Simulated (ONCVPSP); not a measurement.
Plane-wave convergence, ONCV potential for Am (Z = 95)

americium, optimised norm-conserving Vanderbilt (ONCV), made with ONCVPSP 4.0.1 (PBEsol, scalar-relativistic). Core [Xe] 4f14 5d10, reference 5f7 6s2 6p6 7s2. Waves: 6s+7s: rc 2.55 bohr, ncon 5, nbas 8, qcut 5.1 1/bohr, 2 projectors; 6p: rc 2.35 bohr, ncon 4, nbas 7, qcut 5.3 1/bohr, 2 projectors, debl 0.9 Ha; d scattering state at 0.04 Ha: rc 2.05 bohr, ncon 4, nbas 8, qcut 5 1/bohr, 1 projector; 5f: rc 1.05 bohr, ncon 5, nbas 10, qcut 12 1/bohr, 2 projectors, debl 2.1 Ha. Local part: polynomial inside 0.80 bohr (lpopt 5, dvloc0 1 Ha). Core correction: polynomial model core, fcfact 0.65.

In the d channel the program set the typed energies aside and used 0.050 Ha.

Task: For each optimised wave give the share of its norm inside rc, the residual kinetic energy above qcut (Ha) and the cutoffs (Ha) for errors of 10, 1, 0.1 and 0.01 mHa per electron.

Result:

```json
{"wave": "6s", "norm inside rc": "0.985", "residual KE": "1.8e-05", "10 mHa": "7.0", "1 mHa": "9.8", "0.1 mHa": "11.6", "0.01 mHa": "16.9"}
{"wave": "7s", "norm inside rc": "0.117", "residual KE": "1.6e-05", "10 mHa": "4.8", "1 mHa": "9.0", "0.1 mHa": "11.3", "0.01 mHa": "14.9"}
{"wave": "6p", "norm inside rc": "0.854", "residual KE": "9.8e-06", "10 mHa": "4.1", "1 mHa": "9.4", "0.1 mHa": "11.9", "0.01 mHa": "14.7"}
{"wave": "p projector 2", "norm inside rc": "0.062", "residual KE": "7.6e-06", "10 mHa": "3.2", "1 mHa": "7.8", "0.1 mHa": "11.4", "0.01 mHa": "14.0"}
{"wave": "d projector 1", "norm inside rc": "0.313", "residual KE": "4.1e-05", "10 mHa": "3.9", "1 mHa": "5.6", "0.1 mHa": "11.2", "0.01 mHa": "21.4"}
{"wave": "5f", "norm inside rc": "0.387", "residual KE": "7.4e-04", "10 mHa": "56.5", "1 mHa": "70.4", "0.1 mHa": "240.0", "0.01 mHa": "373.0"}
{"wave": "f projector 2", "norm inside rc": "0.128", "residual KE": "7.7e-04", "10 mHa": "55.6", "1 mHa": "70.7", "0.1 mHa": "112.7", "0.01 mHa": "273.8"}
```

The occupied waves need 70 Ha and 240 Ha for 1 and 0.1 mHa. Note: ghosts flagged at negative energy: s at -642.1 eV, p at -359.1 eV, d at -176.6 eV; GHOST(+) flagged for s at 34.2 eV. A true bound ghost makes a file unfit for plane-wave use. 1 of 4 tests not solved or not reliable.

The ONCVPSP run behind this took 9.8 s (wall time) on one thread (processor not recorded).
